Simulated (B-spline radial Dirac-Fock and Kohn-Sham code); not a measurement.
Method: ΔSCF Dirac-Fock with Breit, self-energy and vacuum polarisation, finite nucleus, configuration average. Computed with a radial B-spline solver. No correlation.

**Question.** Identify the element and charge state from the binding energies below (tabulated ground configuration; the least bound level is included).

```
level  binding energy (eV)
    K             120527.4
   L2              23457.8
   M2               7198.7
   N1               3163.2
   N3               2711.6
   N5               2387.8
 N6,7               2065.8
```

**Answer.** Np⁴³⁺: Z = 93 with 50 electrons, [Kr] 4d10 4f4. The hydrogen-like estimate √(E/Ry) = 94.1 for the K level lies 1.1 above Z (screening lowers it, relativity raises it); the outermost level, at 2065.8 eV, points to the charge.

**Question.** Identify the element and charge state from the binding energies below (tabulated ground configuration; the least bound level is included).

```csv
level,binding energy (eV)
K,37447.0
L2,5633.2
M1,1304.2
M4,804.9
N1,271.9
O1,41.77
P1,4.28
```

**Answer.** Ba: Z = 56 with 56 electrons, [Xe] 6s2. The hydrogen-like estimate √(E/Ry) = 52.5 for the K level lies 3.5 below Z (screening lowers it, relativity raises it); the outermost level, at 4.28 eV, points to the charge.

**Question.** Identify the element and charge state from the binding energies below (tabulated ground configuration; the least bound level is included).

```tsv
level	binding energy (eV)
K	106944.5
L1	24271.1
L2	23585.7
L3	20659.4
M1	9544.9
M2	9265.6
M3	8495.3
```

**Answer.** Fr⁶⁹⁺: Z = 87 with 18 electrons, [Ne] 3s2 3p6. The hydrogen-like estimate √(E/Ry) = 88.7 for the K level lies 1.7 above Z (screening lowers it, relativity raises it); the outermost level, at 8495.3 eV, points to the charge.

**Question.** An atom or ion in its tabulated ground configuration has these computed binding energies (the last is its least bound level). Which is it?

| level | binding energy (eV) |
| --- | --- |
| 1s | 122041.2 |
| 2p1/2 | 22526.2 |
| 3s | 6201.4 |
| 4s | 1823.8 |
| 4p1/2 | 1649.2 |
| 5p3/2 | 467.8 |
| 6s | 258.2 |

**Answer.** Pu¹⁴⁺: Z = 94 with 80 electrons, [Xe] 4f14 5d10 6s2. The hydrogen-like estimate √(E/Ry) = 94.7 for the K level lies 0.7 above Z (screening lowers it, relativity raises it); the outermost level, at 258.2 eV, points to the charge.

**Question.** An atom or ion in its tabulated ground configuration has these computed binding energies (the last is its least bound level). Which is it?

```
level  binding energy (eV)
   1s              57772.8
3p1/2               2300.2
3p3/2               2107.0
3d3/2               1743.9
3d5/2               1702.8
4d3/2                457.6
   4f                275.0
```

**Answer.** Er¹³⁺: Z = 68 with 55 electrons, [Kr] 4d10 4f7 5s2. The hydrogen-like estimate √(E/Ry) = 65.2 for the K level lies 2.8 below Z (screening lowers it, relativity raises it); the outermost level, at 275.0 eV, points to the charge.
